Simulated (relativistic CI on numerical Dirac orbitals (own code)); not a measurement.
## Line list: Electric-dipole lines, At LXVI

Computed by Dirac-Coulomb-Breit CI, orbitals from a KLI potential per configuration, a model potential for QED, unscaled Slater integrals (own radial code, finite nucleus).

Configuration list (outside the closed core [Ne]): 3s2 3p6 3d2, 3s2 3p5 3d3, 3s 3p6 3d3, 3s2 3p6 3d 4s, 3s2 3p6 3d 4p, 3s2 3p6 3d 4d, 3s2 3p5 3d2 4s, 3s2 3p6 3d 4f, 3s2 3p5 3d2 4p, 3s2 3p5 3d2 4d, 3p6 3d4, 3p5 3d5, 3p5 3d4 4s, 3p6 3d3 4s, 3p5 3d3 4s2. Double excitations out of closed p, d and f shells are left out; levels of such configurations are missing from the list, as are those of other unlisted configurations, and high levels can miss mixing partners. These lack a partner that the ground configuration has and come out too high: 3s2 3p5 3d2 4p, 3s2 3p5 3d2 4d.

| λ vac (nm) | Lower | Upper | A (s⁻¹) | E lower (eV) | E upper (eV) |
| --- | --- | --- | --- | --- | --- |
| 1.1658 | 3s2 3p6 3d2 3F_2 [1] | 3s2 3p5 3d3 3D°_1 [83] | 1.54e+13 | 0.00 | 1063.50 |
| 1.1778 | 3s2 3p6 3d2 3F_3 [3] | 3s2 3p5 3d3 3F°_3 [91] | 6.01e+12 | 140.75 | 1193.41 |
| 1.1789 | 3s2 3p6 3d2 3P_2 [4] | 3s2 3p5 3d3 3S°_1 [93] | 1.33e+13 | 153.48 | 1205.21 |
| 1.1800 | 3s2 3p6 3d2 1G_4 [5] | 3s2 3p5 3d3 1F°_3 [95] | 1.20e+13 | 157.54 | 1208.25 |
| 1.1858 | 3s2 3p6 3d2 3F_3 [3] | 3s2 3p5 3d3 3D°_2 [90] | 1.16e+13 | 140.75 | 1186.35 |
| 1.1861 | 3s2 3p6 3d2 3P_1 [6] | 3s2 3p5 3d3 3D°_2 [94] | 8.96e+12 | 159.96 | 1205.25 |
| 1.1888 | 3s2 3p6 3d2 1D_2 [8] | 3s2 3p5 3d3 1D°_2 [114] | 9.43e+12 | 302.05 | 1345.00 |
| 1.1900 | 3s2 3p6 3d2 1G_4 [5] | 3s2 3p5 3d3 1G°_4 [92] | 1.37e+13 | 157.54 | 1199.40 |
| 1.1914 | 3s2 3p6 3d2 1D_2 [8] | 3s2 3p5 3d3 3D°_3 [113] | 6.25e+12 | 302.05 | 1342.72 |
| 1.1915 | 3s2 3p6 3d2 3F_4 [7] | 3s2 3p5 3d3 3D°_3 [111] | 7.73e+12 | 291.19 | 1331.72 |
| 1.1922 | 3s2 3p6 3d2 3P_2 [4] | 3s2 3p5 3d3 3F°_3 [91] | 6.45e+12 | 153.48 | 1193.41 |
| 1.1970 | 3s2 3p6 3d2 3F_4 [7] | 3s2 3p5 3d3 3F°_4 [110] | 1.02e+13 | 291.19 | 1326.99 |
| 1.1977 | 3s2 3p6 3d2 3F_4 [7] | 3s2 3p5 3d3 3G°_5 [109] | 9.50e+12 | 291.19 | 1326.34 |
| 1.2165 | 3s2 3p6 3d2 3F_2 [1] | 3s2 3p5 3d3 3F°_2 [82] | 8.53e+12 | 0.00 | 1019.17 |
| 1.2921 | 3s2 3p5 3d3 3I°_7 [40] | 3s 3p6 3d3 3H_6 [139] | 9.04e+12 | 619.17 | 1578.71 |
| 1.2928 | 3s2 3p5 3d3 3H°_6 [19] | 3s 3p6 3d3 3G_5 [122] | 9.21e+12 | 474.34 | 1433.34 |
| 1.2994 | 3s2 3p5 3d3 3G°_5 [20] | 3s 3p6 3d3 3G_4 [120] | 7.30e+12 | 474.47 | 1428.64 |
| 1.3004 | 3s2 3p5 3d3 3F°_3 [13] | 3s 3p6 3d3 3D_2 [105] | 1.06e+13 | 341.06 | 1294.46 |
| 1.3031 | 3s2 3p5 3d3 5G°_4 [15] | 3s 3p6 3d3 5F_3 [116] | 8.19e+12 | 464.81 | 1416.30 |
| 2.3019 | 3s2 3p6 3d2 3F_3 [3] | 3s2 3p5 3d3 3F°_3 [62] | 1.47e+12 | 140.75 | 679.36 |
| 2.3141 | 3s2 3p6 3d2 1G_4 [5] | 3s2 3p5 3d3 1F°_3 [69] | 2.34e+12 | 157.54 | 693.32 |
| 2.3161 | 3s2 3p6 3d2 3F_4 [7] | 3s2 3p5 3d3 3D°_3 [79] | 2.41e+12 | 291.19 | 826.51 |
| 2.3245 | 3s2 3p6 3d2 3P_2 [4] | 3s2 3p5 3d3 3D°_2 [66] | 1.80e+12 | 153.48 | 686.85 |
| 2.3285 | 3s2 3p6 3d2 3F_3 [3] | 3s2 3p5 3d3 3D°_2 [60] | 1.66e+12 | 140.75 | 673.22 |
| 2.3429 | 3s2 3p6 3d2 3F_2 [1] | 3s2 3p5 3d3 3G°_3 [34] | 1.03e+12 | 0.00 | 529.20 |
| 2.3482 | 3s2 3p6 3d2 3F_2 [1] | 3s2 3p5 3d3 3F°_2 [33] | 2.01e+12 | 0.00 | 528.00 |
| 2.3590 | 3s2 3p6 3d2 1G_4 [5] | 3s2 3p5 3d3 1G°_4 [65] | 2.24e+12 | 157.54 | 683.12 |
| 2.3617 | 3s2 3p6 3d2 3F_2 [1] | 3s2 3p5 3d3 3G°_3 [32] | 1.30e+12 | 0.00 | 524.97 |
| 2.3865 | 3s2 3p6 3d2 3F_4 [7] | 3s2 3p5 3d3 3F°_4 [77] | 2.04e+12 | 291.19 | 810.71 |
| 2.4455 | 3s2 3p6 3d2 1G_4 [5] | 3s2 3p5 3d3 1H°_5 [58] | 8.26e+11 | 157.54 | 664.52 |

Terms are leading LS components. Brackets give the number of a level in order of energy, since labels repeat. The list gives strong lines, with weight on those to low levels, without lines whose two gauges differ by over a factor of 2.5, among the lowest 200 of 1699 levels, so that lines to higher ones, which can be the strongest, are missing. Levels whose partners in the same complex of configurations lie outside the list can be far off, and so can their lines. Rates are taken at the computed energies, electric ones in the length gauge.

At this charge energies of transitions that change n are usually good to better than 1 %, and those within a shell (Δn = 0) to a few per cent.

LS names give the leading component of a level, which can be under half, so a name can repeat, a term be missing and a line seem to break the LS rules.

Time and hardware: the run behind this needed 0.79 s of wall time on one thread of Intel Xeon 6975P-C (Granite Rapids). The host was shared with other jobs, which can slow a run.
